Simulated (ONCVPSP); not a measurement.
BLYP ONCV dataset for Yb (Z = 70), scalar-relativistic all-electron reference.

Input for ONCVPSP 4.0.1:

```
# ATOM AND REFERENCE CONFIGURATION
# atsym  z   nc   nv     iexc    psfile
  Yb 70.00    9    4  -106131      upf
#
#   n    l    f
    1    0    2.00
    2    0    2.00
    2    1    6.00
    3    0    2.00
    3    1    6.00
    3    2   10.00
    4    0    2.00
    4    1    6.00
    4    2   10.00
    4    3   14.00
    5    0    2.00
    5    1    6.00
    6    0    2.00
#
# PSEUDOPOTENTIAL AND OPTIMIZATION
# lmax
    3
#
#   l,   rc,      ep,       ncon, nbas, qcut
    0    1.65    0.00    4    7    5.90
    1    1.50    0.00    5    8    5.20
    2    1.55    0.05    3    7    5.80
    3    0.75    0.00    5   10   20.60
#
# LOCAL POTENTIAL
# lloc, lpopt,  rc(5),   dvloc0
    4    5    0.65    0.00
#
# VANDERBILT-KLEINMAN-BYLANDER PROJECTORs
# l, nproj, debl
    0    2    2.20
    1    2    3.80
    2    3    1.40
    3    2    3.40
#
# MODEL CORE CHARGE
# icmod, fcfact, rcfact
    3    5.50    1.15
#
# LOG DERIVATIVE ANALYSIS
# epsh1, epsh2, depsh
   -4.00    5.00    0.02
#
# OUTPUT GRID
# rlmax, drl
    6.00    0.01
#
# TEST CONFIGURATIONS
# ncnf
    4
# nvcnf
#   n    l    f
    4
    4    3   14.00
    5    0    2.00
    5    1    6.00
    6    0    1.00
#
    4
    4    3   14.00
    5    0    2.00
    5    1    6.00
    6    0    0.00
#
    4
    4    3   13.00
    5    0    2.00
    5    1    6.00
    6    0    0.00
#
    5
    4    3   14.00
    5    0    2.00
    5    1    6.00
    6    0    0.00
    5    2    1.00
#
```

Command:

```bash
oncvpsp.x < Yb.dat > Yb.out
```

Resulting log (shortened: citation, most of the input echo, consistency checks and plot data are left out):

```
ONCVPSP  (Optimized Norm-Conservinng Vanderbilt PSeudopotential)
scalar-relativistic version 4.0.1

#   n    l    f        energy (Ha)
    1    0    2.00    -2.2509837E+03
    2    0    2.00    -3.8136831E+02
    2    1    6.00    -3.3609783E+02
    3    0    2.00    -8.5946922E+01
    3    1    6.00    -7.2304184E+01
    3    2   10.00    -5.5701306E+01
    4    0    2.00    -1.6895812E+01
    4    1    6.00    -1.2418388E+01
    4    2   10.00    -6.5289763E+00
    4    3   14.00    -1.0275325E-01
    5    0    2.00    -2.0105649E+00
    5    1    6.00    -9.9979208E-01
    6    0    2.00    -1.4007111E-01

Reference configufation results
  iterations    40
  all-electron total energy (Ha)   -1.40606943D+04

Begin loop to  construct optimized pseudo wave functions
and semi-local pseudopoentials for all angular momenta

Calculating optimized projector #   1

 for l=   0

    Fraction of norm inside rc  0.864821
    Optimizing pswf for qcut=   5.90 a_B^-1,  ecut=  17.40 Ha
    Residual kinetic energy error=  4.63D-04 Ha

    Energy error per electron        Cutoff
         Ha          eV             Ha
         0.01000     0.27211       12.49
         0.00100     0.02721       16.25
         0.00010     0.00272       38.86
         0.00001     0.00027       49.48

Calculating optimized projector #   2

 for l=   0

    Fraction of norm inside rc  0.034205
    Optimizing pswf for qcut=   5.90 a_B^-1,  ecut=  17.40 Ha
    Residual kinetic energy error=  1.23D-04 Ha

    Energy error per electron        Cutoff
         Ha          eV             Ha
         0.01000     0.27211        8.58
         0.00100     0.02721       13.84
         0.00010     0.00272       17.80
         0.00001     0.00027       41.03

   Wellstate for l =  1  n =  7
     eigenvalue =   2.8002
     asymptotic potential =   3.3002
     half-point radius =  3.0221

Calculating optimized projector #   1

 for l=   1

    Fraction of norm inside rc  0.594049
    Optimizing pswf for qcut=   5.21 a_B^-1,  ecut=  13.57 Ha
    Residual kinetic energy error=  1.64D-02 Ha

    Energy error per electron        Cutoff
         Ha          eV             Ha
         0.01000     0.27211       16.60
         0.00100     0.02721       70.30
         0.00010     0.00272       85.64
         0.00001     0.00027       95.28

Calculating optimized projector #   2

 for l=   1

    Fraction of norm inside rc  0.075435
    Optimizing pswf for qcut=   5.21 a_B^-1,  ecut=  13.57 Ha
    Residual kinetic energy error=  1.46D-02 Ha

    Energy error per electron        Cutoff
         Ha          eV             Ha
         0.01000     0.27211       15.21
         0.00100     0.02721       37.56
         0.00010     0.00272       72.69
         0.00001     0.00027      106.30

WARNING wellstate: moderately localized bound state found for n= 5 l=  2
WARNING scattering state with energy  0.05000000
WARNING will be used for the first projector

   Wellstate for l =  2  n =  5
     eigenvalue =   0.0500
     asymptotic potential =   0.5500
     half-point radius =  4.5581

   Wellstate for l =  2  n =  6
     eigenvalue =   1.4500
     asymptotic potential =   1.9500
     half-point radius =  3.2119

   Wellstate for l =  2  n =  7
     eigenvalue =   2.8500
     asymptotic potential =   3.3500
     half-point radius =  3.5057

Calculating optimized projector #   1

 for l=   2

    Fraction of norm inside rc  0.194774
    Optimizing pswf for qcut=   5.81 a_B^-1,  ecut=  16.85 Ha
    Residual kinetic energy error=  5.80D-06 Ha

    Energy error per electron        Cutoff
         Ha          eV             Ha
         0.01000     0.27211        7.50
         0.00100     0.02721       10.49
         0.00010     0.00272       12.97
         0.00001     0.00027       15.18

Calculating optimized projector #   2

 for l=   2

    Fraction of norm inside rc  0.188238
    Optimizing pswf for qcut=   5.81 a_B^-1,  ecut=  16.85 Ha
    Residual kinetic energy error=  6.35D-05 Ha

    Energy error per electron        Cutoff
         Ha          eV             Ha
         0.01000     0.27211        8.93
         0.00100     0.02721       12.21
         0.00010     0.00272       15.75
         0.00001     0.00027      101.98

Calculating optimized projector #   3

 for l=   2

    Fraction of norm inside rc  0.106650
    Optimizing pswf for qcut=   5.81 a_B^-1,  ecut=  16.85 Ha
    Residual kinetic energy error=  5.75D-04 Ha

    Energy error per electron        Cutoff
         Ha          eV             Ha
         0.01000     0.27211        9.78
         0.00100     0.02721       14.31
         0.00010     0.00272       39.35
         0.00001     0.00027       97.50

   Wellstate for l =  3  n =  6
     eigenvalue =   3.2972
     asymptotic potential =   3.7972
     half-point radius =  2.8428

Calculating optimized projector #   1

 for l=   3

    Fraction of norm inside rc  0.591295
    Optimizing pswf for qcut=  20.58 a_B^-1,  ecut= 211.67 Ha
    Residual kinetic energy error=  1.05D-03 Ha

    Energy error per electron        Cutoff
         Ha          eV             Ha
         0.01000     0.27211      182.89
         0.00100     0.02721      214.58

Calculating optimized projector #   2

 for l=   3

    Fraction of norm inside rc  0.040620
    Optimizing pswf for qcut=  20.58 a_B^-1,  ecut= 211.67 Ha
    Residual kinetic energy error=  1.81D-04 Ha

    Energy error per electron        Cutoff
         Ha          eV             Ha
         0.01000     0.27211      161.94
         0.00100     0.02721      192.70
         0.00010     0.00272      220.40
         0.00001     0.00027      418.79

Construct Vanderbilt / Kleinmman-Bylander projectors

B matrix Hermiticity error, ll=   0
   1   2    1.7363E-04

  Orthonormal projector coefficients  2.8709E+01  1.9591E+00

B matrix Hermiticity error, ll=   1
   1   2   -5.1067E-04

  Orthonormal projector coefficients  2.3879E+01  2.6128E+00

B matrix Hermiticity error, ll=   2
   1   2    1.1651E-04
   1   3   -2.0700E-04
   2   3    1.2297E-04

  Orthonormal projector coefficients  8.8342E+01  1.0781E+01  6.6658E-01

B matrix Hermiticity error, ll=   3
   1   2   -8.4685E-04

  Orthonormal projector coefficients -3.4461E+01 -1.1115E+01

Model core correction analysis
  based on d2Exc/dn_idn_j

d2excae - all-electron derivatives

   -1.922870D-02   -1.148945D-02   -8.577686D-03   -1.195072D-03
   -1.148932D-02   -2.447767D-02   -2.129787D-02   -1.625700D-03
   -8.577561D-03   -2.129784D-02   -2.177908D-02   -3.143996D-03
   -1.194919D-03   -1.625551D-03   -3.143442D-03   -2.257394D-02

d2excps - pseudofunction derivatives with no core correction

   -3.762748D-02   -1.620575D-02   -1.032111D-02   -1.546855D-03
   -1.620569D-02   -2.471719D-02   -2.212229D-02   -1.652015D-03
   -1.032098D-02   -2.212225D-02   -2.293872D-02   -3.181092D-03
   -1.546711D-03   -1.651817D-03   -3.180539D-03   -2.257785D-02

rms 2nd derivative error    4.950346E-03

rmatch, rhocmatch    0.7467   29.0242

Teter function model core charge with specified parameters

d2excps - pseudofunction derivatives with core correction

   -2.864551D-02   -1.419100D-02   -9.629059D-03   -1.386379D-03
   -1.419088D-02   -2.383469D-02   -2.153780D-02   -1.593720D-03
   -9.628926D-03   -2.153774D-02   -2.258385D-02   -3.145718D-03
   -1.386229D-03   -1.593570D-03   -3.145164D-03   -2.257345D-02

rms 2nd derivative error    2.582820E-03

Pseudoatom total energy -244.253546

Diagnostic tests using Vanderbilt-Kleinman-Bylander pseudopotentials
  1 or more projectors used as specified by nproj input data

   l    rcore       rmatch      e in        delta e   norm test  slope test

   0   1.6546348   1.7048731  -2.0105649  -0.0000018   1.0001599   1.0001636
   0   1.6546348   1.7048731  -0.1400711   0.0000028   1.0000482   1.0000423

   1   1.5036074   1.5492602  -0.9997921  -0.0000070   1.0001304   1.0001576
   1   1.5036074   1.5492602   2.8002079   0.0000459   1.0004558   1.0004558

   2   1.5585558   1.6058769   0.0500000   0.0000347   1.0000878   1.0000878
   2   1.5585558   1.6058769   1.4500000   0.0001382   1.0002652   1.0002652
   2   1.5585558   1.6058769   2.8500000   0.0000123   1.0004270   1.0004270

   3   0.7512227   0.7740314  -0.1027533   0.0001942   1.0004338   1.0002436
   3   0.7512227   0.7740314   3.2972467  -0.0001440   1.0010063   1.0010063

 Testing for bound ghosts
   n   l    E NL Schr. Eq   E Basis Diag.   E Cutoff

       0                      -25.721658     69.17  WARNING - GHOST(-)
   1   0       -2.010567       -2.010524     69.17
   2   0       -0.140068       -0.023627     69.17

       1                       -5.669071    133.63  WARNING - GHOST(-)
   2   1       -0.999799       -0.998940    133.63

   3   2       -0.020572        0.056466    141.03

   4   3       -0.102559       -0.062635   1081.46

 Testing for highly-localized positive-energy ghosts
       l    <radius>/rc     E Basis Diag.   E Cutoff

       0        0.942124        8.729921     69.17  WARNING - GHOST(+)

       2        0.334600        5.596511    141.03  WARNING - GHOST(+)

       2        0.958808       46.374377    141.03  WARNING - GHOST(+)

       2        0.390165       86.535850    141.03  WARNING - GHOST(+)

       2        0.899241      159.075768    141.03  WARNING - GHOST(+)

Test configuration 0

   n   l     f        eae           eps        diff
   1   0  2.0000-2250.98372547
   2   0  2.0000 -381.36830889
   2   1  6.0000 -336.09783263
   3   0  2.0000  -85.94692162
   3   1  6.0000  -72.30418358
   3   2 10.0000  -55.70130595
   4   0  2.0000  -16.89581207
   4   1  6.0000  -12.41838770
   4   2 10.0000   -6.52897630
   4   3 14.0000   -0.10275325   -0.10255904    1.94D-04
   5   0  2.0000   -2.01056489   -2.01056674   -1.85D-06
   5   1  6.0000   -0.99979208   -0.99979904   -6.95D-06
   6   0  2.0000   -0.14007111   -0.14006830    2.81D-06

    Total energies and differences
      AE_ref= -1.40606943D+04  AE_tst= -1.40606943D+04  dif=  0.00D+00
      PS_ref= -2.44253546D+02  PS_tst= -2.44253546D+02  dif=  2.02D-12
      PSP excitation error= -2.02D-12

Test configuration 1

   n   l     f        eae           eps        diff
   1   0  2.0000-2251.23368503
   2   0  2.0000 -381.61734927
   2   1  6.0000 -336.34702032
   3   0  2.0000  -86.19457597
   3   1  6.0000  -72.55186588
   3   2 10.0000  -55.94912100
   4   0  2.0000  -17.14404237
   4   1  6.0000  -12.66684791
   4   2 10.0000   -6.77774367
   4   3 14.0000   -0.35208449   -0.35190000    1.84D-04
   5   0  2.0000   -2.26271247   -2.26264499    6.75D-05
   5   1  6.0000   -1.25124580   -1.25132252   -7.67D-05
   6   0  1.0000   -0.34329437   -0.34327910    1.53D-05

    Total energies and differences
      AE_ref= -1.40606943D+04  AE_tst= -1.40604537D+04  dif=  2.41D-01
      PS_ref= -2.44253546D+02  PS_tst= -2.44014312D+02  dif=  2.39D-01
      PSP excitation error=  1.38D-03

Test configuration 2

sratom: WARNING failed to converge
run_config: WARNING  for AE atom,
 WARNING no output for configuration 3
run_config: WARNING self-consistency failed to converge

Test configuration 3

psatom: WARNING lschvkbb convergence error n,l,iter=   4   3   3
ea(ii),et,emin,emax -1.025590E-01 -1.128149E-01 -1.128149E-01 -1.128149E-01
run_config: WARNING for fully non-local PS atom, stg. 1
 WARNING no output for configuration 4

Test configuration 4

sratom: WARNING failed to converge
run_config: WARNING  for AE atom,
 WARNING no output for configuration 5
run_config: WARNING self-consistency failed to converge
```

Note: ghosts flagged at negative energy: s at -699.9 eV, p at -154.3 eV; GHOST(+) flagged for d at 152.3 eV, s at 237.6 eV. A true bound ghost makes a file unfit for plane-wave use.

The run took about 6.4 s on one core of a shared server CPU.
